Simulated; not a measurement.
Polarisabilities and homonuclear dispersion coefficients (atomic units). All-electron calculation, scalar-relativistic Kohn-Sham, LDA (Slater exchange, VWN5 correlation), spin-polarised, spherical densities, finite nucleus; open shells are filled with parallel spins first (spin-orbit coupling, left out, can overturn this in heavy ions); Fermi nuclear charge, rms radius of each element as measured or else 0.836 A^(1/3) + 0.57 fm. Program: a radial shooting solver on a logarithmic mesh with Libxc functionals. Response by self-consistent Sternheimer equations with the Hartree and adiabatic LDA kernel, the relativistic mass of each level held fixed and spin-orbit coupling left out. For heavy and open-shell atoms this level of theory can miss by tens of per cent. "Uncoupled" leaves out the induced potential. Quadrupole and octupole values are given only where no p, d or f shell is open.

species       configuration  alpha1 (bohr^3)  alpha1, uncoupled  alpha2 (bohr^5)  alpha3 (bohr^7)     C6      C8  recommended alpha1
K                  [Ar] 4s1            254.8              295.8             5667           179000   3220  417700       289.7 +/- 0.3
Rf+       [Rn] 5f14 6d1 7s2            43.94              79.16                -                -  458.9       -                   -
Er            [Xe] 4f12 6s2            134.7              256.8                -                -   1884       -          150 +/- 10
Hg+      [Xe] 4f14 5d10 6s1            18.25              32.92            95.09            904.9  138.5    3459                   -
Mg                 [Ne] 3s2            70.99              121.3            862.8            16580  618.1   43330        71.2 +/- 0.4
Si3+               [Ne] 3s1            6.552              7.767            12.57            46.65  11.88   153.9                   -

Recommended values: Schwerdtfeger and Nagle, table of static dipole polarisabilities (2023 update), measured or computed.

Cost: 6 timed runs behind this took 0.31 to 2.6 s of wall time each (median 1.2 s), on one thread (processor not recorded).
